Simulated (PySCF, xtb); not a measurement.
Ga(Cl)(OH)2(SH2) (ClGaH4O2S), SMILES S.[Cl][Ga]([OH])[OH] (of its parts, which are bonded in the computed structure), neutral, multiplicity 1. Other conformers were not sampled.

Harmonic wavenumbers (cm⁻¹) from GFN2-xTB in xtb at its own minimum, in rising order: 43, 101, 118, 144, 168, 178, 190, 235, 283, 356, 419, 457, 499, 515, 594, 618, 1107, 2407, 2412, 3670, 3675.

### Question
What does B3LYP-D3(BJ)/def2-SVP in PySCF 2.14.0 give at its own minimum? (Estimate from the structure and the level; the computed values follow.)

### Answer
37, 67, 123, 127, 154, 169, 183, 196, 238, 388, 427, 447, 661, 708, 808, 841, 1192, 2660, 2680, 3852, 3852. Paired by order, the mean absolute difference is 94 cm⁻¹ and the zero-point energies are 26.0 and 28.3 kcal/mol.
